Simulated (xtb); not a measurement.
Someone meant to run xtb with GFN2-xTB on Br₃Zr (SMILES [Br][Zr]([Br])[Br]), doublet, geometry from GFN2-xTB (such geometries of metal compounds can be far from the true shape) (the multiplicity is a formal guess), atoms displaced at random by about 0.06 Å a coordinate.

Input for xtb:
```
$ xtb mol.xyz --gfn 2 --chrg 0 --uhf 1 --opt --alpb dmo --json

# file mol.xyz
4

Zr    -0.26208420     0.27445453     0.68765278
Br    -1.56383304    -1.46754542    -0.53872232
Br     0.08231960     1.79894453    -1.14514500
Br     1.88087701    -0.85997286     1.04435882
```

Output, abridged:

```
   ID    Z sym.   atoms
    1   40 Zr     1
    2   35 Br     2-4

           -------------------------------------------------
          |                Calculation Setup                |
           -------------------------------------------------

########################################################################
[ERROR] Program stopped due to fatal error
-2- Could not setup defaults
-1- solv_model_loadInternalParam: solvent: 'dmo' is not parametrized
########################################################################
```

Question: What went wrong, and how is it mended?

Answer: The solvent name is misspelt. The program stops before any SCF cycle: `-1- solv_model_loadInternalParam: solvent: 'dmo' is not parametrized`. Mend: a solvent from the ALPB list, or none as in the mended run.
```diff
-$ xtb mol.xyz --gfn 2 --chrg 0 --uhf 1 --opt --alpb dmo --json
+$ xtb mol.xyz --gfn 2 --chrg 0 --uhf 1 --opt --json
```
The mended run converges to -14.01397 Eh.
